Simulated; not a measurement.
The numbers below are computed, except where a source is named.
Os6+, configuration [Xe] 4f14 6d2 (not the ground configuration). Code: a radial shooting solver on a logarithmic mesh with Libxc functionals. Model: Dirac Kohn-Sham, PBEsol, spin-unpolarised, spherical densities, finite nucleus; open shells fill j = l - 1/2 first; Fermi nuclear charge, rms radius 5.4126 fm.

Normalised radial functions P(r) = r R(r) (large component), r in bohr:

r            5s1/2    5d5/2
0.0006627   0.0539   0.0000
0.0008982   0.0681   0.0000
0.001208    0.0848   0.0000
0.001637    0.1051   0.0000
0.002218    0.1284   0.0000
0.002982    0.1530   0.0001
0.004042    0.1780   0.0003
0.005477    0.1984   0.0006
0.007364    0.2070   0.0014
0.009981    0.1943   0.0033
0.01353     0.1473   0.0074
0.01833     0.0558   0.0162
0.02465    -0.0746   0.0332
0.0334     -0.2229   0.0658
0.04527    -0.3180   0.1211
0.06086    -0.2691   0.1987
0.08249    -0.0216   0.2866
0.1118      0.3210   0.3317
0.1503      0.4573   0.2567
0.2037      0.1320   0.0083
0.2761     -0.4649  -0.3262
0.3712     -0.6482  -0.4961
0.503      -0.0377  -0.2911
0.6817      0.8616   0.2444
0.9166      1.2163   0.7738
1.242       0.8797   0.9827
1.684       0.3526   0.7593
2.263       0.0769   0.3767
3.068       0.0073   0.1075
4.157       0.0002   0.0144
5.589       0.0000   0.0008
7.575       0.0000   0.0000

5s1/2: eigenvalue -184.27 eV, 4 radial nodes at r = 0.0210, 0.0841, 0.218, 0.509 bohr, <r> = 0.980 bohr, 90 % of the charge inside 1.39 bohr. 5d5/2 (empty): eigenvalue -87.958 eV, 2 radial nodes at r = 0.205, 0.601 bohr, <r> = 1.38 bohr, 90 % of the charge inside 2.00 bohr.

Cost: the calculation behind this took 0.16 s of wall time on one thread (processor not recorded).
